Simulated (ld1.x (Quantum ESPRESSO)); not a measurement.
## PBEsol TM dataset for Ir, scalar-relativistic all-electron reference.

- Element: Ir
- Generator: ld1.x (Quantum ESPRESSO) 7.5
- Type: norm-conserving Troullier–Martins (Kleinman–Bylander form)
- Functional: PBEsol
- Relativity: scalar-relativistic
- Frozen core: [Xe] 4f14
- Valence charge: 9
- Reference configuration: 5d7 6s1.75 6p0.25
- Partial waves: 6s (bound): rc 2.20 bohr; 6p (bound): rc 3.65 bohr; 5d (bound): rc 2.10 bohr
- Local potential: the d channel
- Core correction: Bessel-smoothed model core inside 1.90 bohr

All-electron outer shells of the reference configuration (PBEsol, scalar-relativistic, ld1.x):

```csv
shell,level (eV),outermost node (bohr),outermost maximum (bohr)
4f,-62.75,–,0.39
5p,-55.23,0.54,1.01
5d,-7.66,0.59,1.31
6s,-6.73,1.17,2.38
6p,-1.44,1.39,3.43
```

**Question.** Does the generator finish with these settings?

**Answer.** Yes, a potential is produced and its reference levels are reproduced.

**Question.** Estimate the cutoffs (Ry, on a coarse ladder) from which the occupation-weighted sum of valence levels, in a spherical-Bessel basis at the reference potential, stays within 10 and 1 mRy of its value at 400 Ry.

**Answer.** 40 Ry and 45 Ry.

**Question.** What does a ghost test show?

**Answer.** Ghost states, extra bound levels that the all-electron valence spectrum of the same l lacks: s at -59.1 eV, p at -9.7 eV. A true bound ghost makes a file unfit for plane-wave use.

**Question.** Which valence shell sets the plane-wave cutoff?

**Answer.** 5d: its level needs 40 Ry to come within 1 mRy, against 18 Ry for 6s.

Its largest configuration-test error is -329 meV (5d5 6s0 6p0). 1 of 7 tests not solved or not reliable. Not counted: 5d7 6s0 6p2 (solver errors, printed error -439 eV).

Cost: the run behind this needed 1.9 s on one thread (processor not recorded).
